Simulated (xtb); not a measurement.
xtb input (GFN1-xTB):

```bash
xtb mol.xyz --gfn 1 --sp --chrg 1 --uhf 0
```
mol.xyz:
```
2

Be    -0.00000000    -0.00000000    -1.39842396
Cl     0.00000000     0.00000000     0.32904093
```

Output:

```
           -------------------------------------------------
          |                Calculation Setup                |
           -------------------------------------------------

           -------------------------------------------------
          |                 G F N 1 - x T B                 |
           -------------------------------------------------

        Reference                      10.1021/acs.jctc.7b00118
      * Hamiltonian:
        H0-scaling (s, p, d)           1.850000    2.250000    2.000000
        zeta-weighting                 0.000000
      * Dispersion:
        s8                             2.400000
        a1                             0.630000
        a2                             5.000000
        s9                             0.000000
      * Repulsion:
        kExp                           1.500000
        rExp                           1.000000
      * Coulomb:
        alpha                          2.000000
        third order                    atomic
        anisotropic                    false
      * Halogen bond correction:
        rad-scale                      1.300000
        damping                        0.440000

          ...................................................
          :                      SETUP                      :
          :.................................................:
          :  # basis functions                  14          :
          :  # atomic orbitals                  13          :
          :  # shells                            5          :
          :  # electrons                         8          :
          :  # halogen bonds                     0          :
          :  max. iterations                   250          :
          :  Hamiltonian                  GFN1-xTB          :
          :  restarted?                      false          :
          :  GBSA solvation                  false          :
          :  PC potential                    false          :
          :  electronic temp.          300.0000000     K    :
          :  accuracy                    1.0000000          :
          :  -> integral cutoff          0.2500000E+02      :
          :  -> integral neglect         0.1000000E-07      :
          :  -> SCF convergence          0.1000000E-05 Eh   :
          :  -> wf. convergence          0.2000000E-04 e    :
          :  Broyden damping             0.4000000          :
          :  net charge                          1          :
          :  unpaired electrons                  0          :
          ...................................................

 iter      E             dE          RMSdq      gap      omega  full diag
   1     -4.3845863 -0.438459E+01  0.104E+01    1.09       0.0  T
   2     -4.4809862 -0.963999E-01  0.760E+00    4.03       1.0  T
   3     -4.5402036 -0.592175E-01  0.383E+00    2.56       1.0  T
   4     -4.4783323  0.618713E-01  0.587E+00    1.34       1.0  T
   5     -4.5440520 -0.657196E-01  0.699E-01    2.33       1.0  T
   6     -4.5448672 -0.815252E-03  0.139E-01    2.22       1.0  T
   7     -4.5448923 -0.250844E-04  0.651E-02    2.20       1.1  T
   8     -4.5448991 -0.681041E-05  0.155E-02    2.19       4.6  T
   9     -4.5448995 -0.408932E-06  0.134E-04    2.19     528.4  T
  10     -4.5448995 -0.308624E-10  0.960E-07    2.19   73655.8  T

   *** convergence criteria satisfied after 10 iterations ***

         #    Occupation            Energy/Eh            Energy/eV
      -------------------------------------------------------------
         1        2.0000           -1.1750881             -31.9758
         2        2.0000           -0.7316648             -19.9096
         3        2.0000           -0.7161381             -19.4871
         4        2.0000           -0.7161381             -19.4871 (HOMO)
         5                         -0.6356564             -17.2971 (LUMO)
         6                         -0.4924808             -13.4011
         7                         -0.4924808             -13.4011
         8                         -0.3198638              -8.7039
         9                         -0.3084612              -8.3937
       ...                                ...                  ...
        13                          0.0239209               0.6509
      -------------------------------------------------------------
                  HL-Gap            0.0804817 Eh            2.1900 eV
             Fermi-level           -0.6758972 Eh          -18.3921 eV

 SCC (total)                   0 d,  0 h,  0 min,  0.003 sec
 SCC setup                      ...        0 min,  0.000 sec (  4.680%)
 Dispersion                     ...        0 min,  0.000 sec (  2.548%)
 classical contributions        ...        0 min,  0.000 sec (  1.698%)
 integral evaluation            ...        0 min,  0.001 sec ( 18.944%)
 iterations                     ...        0 min,  0.002 sec ( 47.484%)
 molecular gradient             ...        0 min,  0.001 sec ( 14.849%)
 printout                       ...        0 min,  0.000 sec (  9.130%)

         :::::::::::::::::::::::::::::::::::::::::::::::::::::
         ::                     SUMMARY                     ::
         :::::::::::::::::::::::::::::::::::::::::::::::::::::
         :: total energy              -4.513415482740 Eh    ::
         :: gradient norm              0.012987165518 Eh/a0 ::
         :: HOMO-LUMO gap              2.190018572265 eV    ::
         ::.................................................::
         :: SCC energy                -4.544899520511 Eh    ::
         :: -> electrostatic           0.141209319927 Eh    ::
         :: repulsion energy           0.031866971205 Eh    ::
         :: dispersion energy         -0.000382933434 Eh    ::
         :: halogen bond corr.         0.000000000000 Eh    ::
         :: add. restraining           0.000000000000 Eh    ::
         :: total charge               1.000000000000 e     ::
         :::::::::::::::::::::::::::::::::::::::::::::::::::::

           -------------------------------------------------
          |                Property Printout                |
           -------------------------------------------------

    * Orbital Energies and Occupations

         #    Occupation            Energy/Eh            Energy/eV
      -------------------------------------------------------------
         1        2.0000           -1.1750881             -31.9758
         2        2.0000           -0.7316648             -19.9096
         3        2.0000           -0.7161381             -19.4871
         4        2.0000           -0.7161381             -19.4871 (HOMO)
         5                         -0.6356564             -17.2971 (LUMO)
         6                         -0.4924808             -13.4011
         7                         -0.4924808             -13.4011
         8                         -0.3198638              -8.7039
         9                         -0.3084612              -8.3937
        10                         -0.3084612              -8.3937
        11                         -0.2748588              -7.4793
        12                         -0.2748588              -7.4793
        13                          0.0239209               0.6509
      -------------------------------------------------------------
                  HL-Gap            0.0804817 Eh            2.1900 eV
             Fermi-level           -0.6758972 Eh          -18.3921 eV

  Mulliken/CM5 charges         n(s)   n(p)   n(d)
     1Be    0.85124  1.00001   0.381  0.768  0.000
     2Cl    0.14876 -0.00001   1.910  4.947 -0.006

Wiberg/Mayer (AO) data.
largest (>0.10) Wiberg bond orders for each atom

 ---------------------------------------------------------------------------
Note: The following floating-point exceptions are signalling: IEEE_DENORMAL
normal termination of xtb
     #   Z sym  total        # sym  WBO       # sym  WBO       # sym  WBO
 ---------------------------------------------------------------------------
     1   4 Be   1.858 --     2 Cl   1.858
     2  17 Cl   1.858 --     1 Be   1.858
 ---------------------------------------------------------------------------

Topologies differ in total number of bonds
Writing topology from bond orders to xtbtopo.mol

 dipole moment from electron density (au)
     X       Y       Z
   0.0000   0.0000  -2.9875  total (Debye):    7.593

           -------------------------------------------------
          | TOTAL ENERGY               -4.513415482740 Eh   |
          | GRADIENT NORM               0.012987165518 Eh/α |
          | HOMO-LUMO GAP               2.190018572265 eV   |
           -------------------------------------------------

------------------------------------------------------------------------
------------------------------------------------------------------------
 total:
 SCF:
```
